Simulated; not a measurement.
Two structures of CH6BF2N, closed shell, reached by relaxing down either side of one saddle point (PBE0-D4/def2-TZVP). Energies are electronic, without zero-point energy. Computed with an electronic-structure code (basis: def2-TZVPP and def2-QZVPP); correlated methods freeze the cores. Extrapolation: Hartree–Fock as exp(−7.88 √X), correlation as X^−2.97. First:

```xyz
11
angstrom
B 0.1555 -1.1872 0.6408
H 1.0793 -1.5759 -0.0482
F -1.0880 -1.6448 0.2482
F 0.3631 -1.2963 2.0029
H 0.9213 0.8599 0.7680
N 0.0642 0.4521 0.4059
C -0.1591 0.8438 -0.9917
H -0.6941 0.7815 0.9997
H -0.2223 1.9270 -1.1003
H -1.0830 0.3805 -1.3317
H 0.6631 0.4594 -1.5934
```

Second:

```
11
angstrom
B -0.6886 -0.9518 0.8032
H 2.4002 -0.9461 0.0142
F -0.2447 -1.8986 -0.0225
F -1.0526 -1.3291 2.0278
H 2.7735 -0.3461 0.2547
N -0.7739 0.3787 0.4101
C -0.4020 0.9113 -0.8794
H -1.1134 1.0484 1.0798
H 0.4120 1.6373 -0.7961
H -1.2486 1.3979 -1.3722
H -0.0619 0.0982 -1.5195
```

Problem. Which bonds change from the first to the second?

Solution. BHF₂ ([F][BH][F]) + CH₅N ([CH3][NH2]) → CH₄BF₂N ([CH3][NH][B]([F])[F]) + H₂; bonds formed: H2–H5; dative contacts that become bonds: B1–N6; bonds broken: B1–H2, H5–N6.

Problem. Give the saddle point's structure and its height above each. (To be estimated.)

Solution. The calculation gives: 45.79 kcal/mol above the first and 46.35 kcal/mol above the second (CCSD(T) at an estimated basis limit (MP2 extrapolated from triple and quadruple zeta, plus CCSD(T) − MP2 in triple zeta)).
```
11
angstrom
B 0.0778 -1.0556 0.6631
H 1.5303 -1.1068 0.6586
F -0.3083 -1.8773 -0.3329
F -0.2804 -1.3710 1.9252
H 1.2070 -0.1519 0.4977
N -0.0004 0.4543 0.3520
C -0.4035 0.9338 -0.9578
H -0.3206 1.0168 1.1283
H -0.0845 1.9672 -1.1043
H -1.4856 0.8723 -1.1048
H 0.0681 0.3181 -1.7251
```

No T1 diagnostic of these runs exceeds 0.012.

The step is the kind of exchange with an N–H group that builds nitride films in atomic layer and chemical vapour deposition.

Labels in which every atom is bracketed show which atoms are joined, not bond orders.

For scale, one of the runs: CCSD(T)/def2-TZVPP, 239 basis functions, launched by `dft run in.yaml --threads 4 --pin off --events-out ev --progress --plain --max-ram 9574MiB`. The run took 2.9 min on 4 CPU threads of an Arm Neoverse V1 (shared host), with 5 GiB of host memory at its peak.
